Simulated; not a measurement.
Task: The table gives one normalised radial function P(r) = r R(r) of Og in [Rn] 5f14 6d10 7s2 7p6 (r in bohr). Calculated with a radial shooting solver on a logarithmic mesh with Libxc functionals: non-relativistic Kohn-Sham, TPSS, spin-polarised, spherical densities, point nucleus; meta-GGA in the generalised Kohn-Sham scheme; relativity is left out, which matters for an element this heavy.

r	P
0.001286	0.0033
0.001509	0.0045
0.001771	0.0061
0.002078	0.0083
0.002419	0.0110
0.002839	0.0147
0.003332	0.0197
0.00391	0.0262
0.004552	0.0342
0.005342	0.0448
0.006268	0.0583
0.007356	0.0751
0.008564	0.0944
0.01005	0.1183
0.01179	0.1457
0.01384	0.1755
0.01624	0.2056
0.01891	0.2316
0.02219	0.2514
0.02604	0.2570
0.03056	0.2411
0.03557	0.1994
0.04174	0.1232
0.04899	0.0152
0.05749	-0.1138
0.06692	-0.2349
0.07853	-0.3281
0.09216	-0.3486
0.1082	-0.2670
0.1259	-0.0936
0.1478	0.1509
0.1734	0.3766
0.2035	0.4797
0.2369	0.3930
0.278	0.1066
0.3262	-0.2813
0.3828	-0.5962
0.4492	-0.6666
0.523	-0.4398
0.6137	0.0399
0.7202	0.5901
0.8452	1.0148
0.9839	1.1865
1.155	1.1116
1.355	0.8640
1.59	0.5671
1.851	0.3262
2.172	0.1547
2.549	0.0618
2.992	0.0205
3.483	0.0058
4.087	0.0012
4.796	0.0002
5.628	0.0000
6.552	0.0000
7.689	0.0000
9.023	0.0000

Which n and l does it have? It may be an empty orbital.

Result: n = 6, l = 1: the number of nodes gives n - l - 1 = 4, the rise at small r (about r^(l+1)) gives l, and the extent must fit the shell. The curve is that of 6p. 6p: eigenvalue -100.33 eV, 4 radial nodes at r = 0.0500, 0.134, 0.291, 0.607 bohr, <r> = 1.08 bohr, 90 % of the charge inside 1.52 bohr.

The run behind this took 0.25 s on one thread (processor not recorded).
